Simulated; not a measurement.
Input (CCSD(T)/aug-cc-pV(D+d)Z):
A basis named .json is the Basis Set Exchange file of that set.

Input:
```yaml
crystal:
  periodic: [false, false, false]
  atoms:
    - {symbol: C, position_ang: [0.00154451, 0.01403660, 0.73374003]}
    - {symbol: Cl, position_ang: [-1.47610556, -0.90211484, -0.06598950]}
    - {symbol: Cl, position_ang: [-0.04223645, 1.72656833, -0.11929504]}
    - {symbol: Cl, position_ang: [1.51779688, -0.82940758, -0.07368253]}
basis:
  gaussian:
    orbitals: aug-cc-pV_D+d_Z.json
total_charge: -1
magnetization: {spin_polarized: false}
correlation: {method: ccsd_t, electrons: outside_noble_gas}
```

Output:

```
Functional definition: HF
integrals: 0.21 GiB planned
1140 factors; integrals over basis functions are off by at most 8.4e-4 eV
mean field: 0.56 GiB planned
mean field evaluation 1: about -38538.6164 eV, gradient 2.8e1 eV
mean field evaluation 2: about -38538.6491 eV, gradient 2.8e1 eV
mean field evaluation 4: about -38541.1260 eV, gradient 3.0e0 eV
mean field evaluation 8: about -38541.2574 eV, gradient 6.4e-1 eV
mean field evaluation 16: about -38541.2654 eV, gradient 2.1e-6 eV
mean field -38541.26540679 eV, -1416.3653794915 hartree, gradient 2.1e-6 eV, S^2 0.000000; 0 other end points of the search recorded, 0 dependent functions left out
16 core orbitals not correlated
reference -38541.26540679 eV, -1416.3653794915 hartree; 13, 13 occupied and 90, 90 virtual orbitals, 1140 factors
second order -16.59747500 eV of doubles, -0.00000000 eV of singles
coupled cluster: 0.44 GiB planned
cycle   1  -17.10094907 eV  change   -5.0e-1 eV  update   1.1e-1
cycle   2  -17.53688074 eV  change   -4.4e-1 eV  update   3.5e-2
cycle   3  -17.65395220 eV  change   -1.2e-1 eV  update   1.8e-2
cycle   4  -17.65120506 eV  change    2.7e-3 eV  update   5.7e-3
cycle   5  -17.64895489 eV  change    2.3e-3 eV  update   3.2e-3
cycle   6  -17.64929842 eV  change   -3.4e-4 eV  update   1.5e-3
cycle   7  -17.64957480 eV  change   -2.8e-4 eV  update   7.3e-4
cycle   8  -17.64967952 eV  change   -1.0e-4 eV  update   2.8e-4
cycle   9  -17.64973152 eV  change   -5.2e-5 eV  update   1.2e-4
cycle  10  -17.64967283 eV  change    5.9e-5 eV  update   4.7e-5
cycle  11  -17.64969308 eV  change   -2.0e-5 eV  update   1.7e-5
cycle  12  -17.64970309 eV  change   -1.0e-5 eV  update   5.9e-6
perturbative correction -0.75876753 eV, -0.0278841923 hartree
Total energy: -38559.67387741 eV, -1417.0418783091 hartree
```
